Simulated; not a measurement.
Reaction (ligand exchange at the Al–C bond): `[AlH2][CH2][AlH2]` + `N=CS` → `[AlH2]/[N]=C\S` + `[CH3][AlH2]`

Gas-phase electronic energies from the program, PBE0-D4/def2-TZVP geometries. CCSD(T)/CBS adds triple-zeta CCSD(T) − MP2 to the extrapolated MP2 energy (def2 sets, frozen cores). This one scheme is used for every species. DFT in def2-TZVPP. B3LYP here is the variant with VWN-RPA as its local correlation; programs differ in this. Each species was taken in one conformer, which may not be the lowest.

`[AlH2][CH2][AlH2]`:

Cartesian coordinates in Å:
```
Al 1.509 -0.527 0.542
C -0.225 0.334 0.582
Al -1.329 0.260 -1.007
H 1.649 -2.054 0.957
H 2.789 0.284 0.064
H -0.798 -0.134 1.393
H -0.052 1.395 0.804
H -2.342 -0.946 -1.217
H -1.201 1.388 -2.119
```

`N=CS`:

Cartesian coordinates in Å:
```
N -0.363 -1.015 -0.045
C 0.357 -0.001 0.162
S -0.130 1.626 -0.250
H 0.107 -1.862 0.267
H 1.355 -0.010 0.614
H -1.325 1.262 -0.747
```

`[AlH2]/[N]=C\S`:

```xyz
8

Al    0.895   -1.218   -1.310
N    -0.071   -0.253   -0.217
C    -0.689    0.468    0.577
S     0.092    1.718    1.563
H     1.498   -2.567   -0.753
H     1.070   -0.690   -2.789
H    -1.772    0.406    0.747
H    -1.024    2.136    2.182
```

`[CH3][AlH2]`:

Z-matrix (Å, degrees):
```
C
Al 1 1.950
H 1 1.093 2 112.5
H 1 1.093 2 112.6 3 123.1
H 1 1.097 2 109.5 3 -118.4
H 2 1.590 1 120.6 3 29.8
H 2 1.590 1 120.6 3 -151.5
```

(1) Is it downhill or uphill in electronic energy at CCSD(T)/CBS, and by how much? (An estimate is asked.)

(2) What do these levels give: B3LYP-D4, B2PLYP, r2SCAN, MP2/def2-TZVPP, HF/CBS(def2), CCSD/CBS(def2)? (Best estimate.)

Largest T1 diagnostic among the species: 0.015.

Results:

(1) Computed: Downhill: ΔE = -0.67 eV.

(2) The calculation gave: B3LYP-D4 -0.79, B2PLYP -0.77, r2SCAN -0.73, MP2/def2-TZVPP -0.71, HF/CBS(def2) -0.78, CCSD/CBS(def2) -0.68 eV.

In def2-TZVPP, CCSD(T) changes the Hartree–Fock value by +0.11 eV (the triples alone add +0.01 eV) and MP2 changes it by +0.07 eV.

Wall times of runs on species here (6 to 9 atoms): PBE0-D4/def2-TZVPP single point (4 runs), 1.2 to 3.2 s each; B3LYP-D4/def2-TZVPP single point (4 runs), 1.6 to 4.9 s each; PBE0-D4/def2-TZVP relaxation (4 runs), 4.3 to 24 s each; CCSD(T)/def2-TZVPP single point (4 runs), 6 to 56 s each; PBE0-D4/def2-TZVP vibrational analysis (3 runs), 36 s to 1.8 min each. They ran on 2 threads of various AMD EPYC and Arm Neoverse processors (where recorded). Some hosts were shared, so the times are rough. The program was a development build.
